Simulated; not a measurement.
Telling isomers of C2H2AlFMg apart by their spectra

These gas-phase data were calculated for one isomer of C2H2AlFMg at B3LYP/6-31G* (harmonic, unscaled wavenumbers; equilibrium rotational constants with average atomic masses):

```
rotational constants            : 6.899, 2.049, 1.58 GHz
all wavenumbers above 1500 cm⁻¹ : 3117, 3044
```

Candidates:

(1) `[F][Al]1[CH]=[CH][Mg]1`, a singlet
(2) `[F][AlH][C]#[C][MgH]`, a singlet

Question: Assign the data to one candidate and say why.

Answer: Candidate (1). No mode falls between 1700 and 2050 cm⁻¹, where the Al–H stretch of (2) would stand.

The same quantities for all candidates:

|  | rotational constants (GHz) | wavenumbers above 1500 cm⁻¹ | E above the lowest, B3LYP/6-31G* (kcal/mol) |
| --- | --- | --- | --- |
| (1) | 6.899, 2.049, 1.58 | 3117, 3044 | 5.9 |
| (2) | 20.11, 0.9093, 0.8699 | 2143, 1996, 1652 | 0.0 |

Harmonic stretches to hydrogen usually lie a few per cent above observed fundamentals. Programs: an electronic-structure code.

Time and hardware: 4 timed runs behind this (inputs of 7 atoms) took 59 s to 3.8 min of wall time each, on one thread of AMD EPYC (Zen 3). The hosts were shared, and the program was a development build.
